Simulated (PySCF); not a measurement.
**Spinor energies of Fm⁸³⁺ (fermium, charge +83)**

Start: [Ne] 3s2 3p5; 3p1/2 filled at m_j = -1/2, +1/2; 3p3/2 filled at m_j = -1/2, +1/2, +3/2. Calculated with PySCF 2.14 in an uncontracted even-tempered set (17 s from 36 bohr⁻², ratio 2.4; 15 p from 46 bohr⁻², ratio 2.4; 4 d from 160 bohr⁻², ratio 2.6; 4 f from 240 bohr⁻², ratio 2.6): generalised Hartree-Fock with the X2C-1e Hamiltonian and a Gaussian nucleus; one run each with spin-orbit coupling (SO) switched off, then screened by Boettger's factors.

```json
{"spinor shell": "1s1/2", "electrons": "2", "ε, spin-free (eV)": "-150837.3", "ε, screened SO (eV)": "-150698.2", "weight of nominal j (screened SO)": "1.000", "rms radius, screened SO (bohr)": "0.0133"}
{"spinor shell": "2s1/2", "electrons": "2", "ε, spin-free (eV)": "-35459.8", "ε, screened SO (eV)": "-35414.4", "weight of nominal j (screened SO)": "1.000", "rms radius, screened SO (bohr)": "0.0538"}
{"spinor shell": "2p1/2", "electrons": "2", "ε, spin-free (eV)": "-30096.8", "ε, screened SO (eV)": "-34556.4", "weight of nominal j (screened SO)": "1.000", "rms radius, screened SO (bohr)": "0.0446"}
{"spinor shell": "2p3/2", "electrons": "4", "ε, spin-free (eV)": "-30096.8", "ε, screened SO (eV)": "-28614.6", "weight of nominal j (screened SO)": "1.000", "rms radius, screened SO (bohr)": "0.0549"}
{"spinor shell": "3s1/2", "electrons": "2", "ε, spin-free (eV)": "-13987.1", "ε, screened SO (eV)": "-13972.6", "weight of nominal j (screened SO)": "1.000", "rms radius, screened SO (bohr)": "0.132"}
{"spinor shell": "3p1/2", "electrons": "2", "ε, spin-free (eV)": "-12452.1", "ε, screened SO (eV)": "-13636.8", "weight of nominal j (screened SO)": "1.000", "rms radius, screened SO (bohr)": "0.124"}
{"spinor shell": "3p3/2", "electrons": "3", "ε, spin-free (eV)": "-12452.1", "ε, screened SO (eV)": "-12041.6", "weight of nominal j (screened SO)": "1.000", "rms radius, screened SO (bohr)": "0.141"}
```

| quantity | spin-free | screened SO |
| --- | --- | --- |
| E (hartree) | -25482.47252 | -25644.08667 |
| M_J | 3/2 | 3/2 |
| ⟨J²⟩ | 3.750 | 3.750 |
| ⟨L²⟩ | 2.000 | 2.194 |
| ⟨S²⟩ | 0.750 | 0.944 |

Each row is a mean over spinors that exchange with the open shell spreads, by up to 41.012 eV (3s1/2).

Breit and QED terms are absent; they matter most for the inner s and p1/2 levels.

Densities and radii are taken from the X2C orbitals without a picture-change correction, which distorts them close to the nucleus.

Without spin-orbit coupling the j labels of p, d and f shells carry no meaning; the spin-free column gives the mean over the occupied spinors of each nl shell.

Timing: of two timed runs behind this, the shorter took 4.7 s of wall time and the longer 5.3 s, on one thread of Arm Neoverse V1. The hosts were shared with other jobs, which can slow a run. Work shared with other runs, such as the integrals, isn't counted.
